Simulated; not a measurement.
Input:
A basis named .json is the Basis Set Exchange file of that set.

Input:
```yaml
crystal:
  periodic: [false, false, false]
  atoms:
    - {symbol: Cu, position_ang: [-0.31065458, -0.17551973, -0.26451495]}
    - {symbol: O, position_ang: [0.98699540, 0.46011892, 0.82919684]}
    - {symbol: H, position_ang: [1.11301966, 1.40912091, 1.03735889]}
basis:
  gaussian:
    orbitals: def2-QZVPP.json
total_charge: 1
magnetization: {spin_polarized: true, initial_magnetization: 1}
correlation: {method: ccsd_t, electrons: outside_noble_gas}
```

**Question.** Which total energy does the run end on?

**Answer.** -1714.86701 Eh (CCSD(T)/def2-QZVPP). The basis has 187 functions.

The spin state was set by rule; other spins were not relaxed.
